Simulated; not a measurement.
`Bc1ccccc1` + `BN[SiH2]Cl` → `BN([SiH2]Cl)c1ccccc1` + BH₃  (substitution at a C–B bond)

Program: an electronic-structure code. Geometries: PBE0-D4/def2-TZVP. ΔE: electronic, gas phase. CCSD(T)/CBS is the MP2 limit (def2-TZVPP, def2-QZVPP) plus CCSD(T) − MP2 in def2-TZVPP, frozen cores. This one scheme is used for every species. DFT in def2-TZVPP. B3LYP here is the variant with VWN-RPA as its local correlation; programs differ in this. Each species was taken in one conformer, which may not be the lowest.

CCSD(T)/CBS gives +88.7 kJ/mol.

Problem. Another level gave +92.9 kJ/mol. Which?
A. MP2/def2-TZVPP
B. B2PLYP/def2-TZVPP
C. r2SCAN0-D4/def2-TZVPP
D. B3LYP-D4/def2-TZVPP

Solution. C. r2SCAN0-D4 92.9, MP2/def2-TZVPP 81.9, B3LYP-D4 87.8, B2PLYP 97.2 kJ/mol.

Largest T1 diagnostic among the species: 0.011.

The D4 term adds −18.0 kJ/mol with B3LYP and −11.0 kJ/mol with PBE0; it sums over pairs of atoms, weighted by their polarisabilities, and B3LYP, whose exchange is more repulsive, gets the larger term. At CCSD(T), def2-SVP lies −12.5 kJ/mol from the extrapolated value and def2-TZVPP −3.4 kJ/mol. Leaving LDA and LC-ωPBE aside and taking each functional with its dispersion term where it has one, the values, not all of them listed here, spread over 14.5 kJ/mol, from revPBE-D4 to B97M-V. LDA lies −10.8 kJ/mol from PBE without D4.

CCSD(T)/CBS has its own doubt, a few kJ/mol and more with outer-core shells, so smaller differences from it don't rank the levels.

Wall-clock times of runs on species here (4 to 19 atoms): revPBE-D4/def2-TZVPP single point (4 runs), 0.5 to 3.7 s each on 2 to 4 threads, plus one NVIDIA H100 GPU for one of the runs; PBE0-D4/def2-TZVP vibrational analysis (3 runs), 3.5 s to 6.2 min each on 2 to 4 threads. They ran on AMD EPYC 7R13 or Arm Neoverse V2 (where recorded). Some hosts and some GPUs were shared with other jobs. The program was a development build.
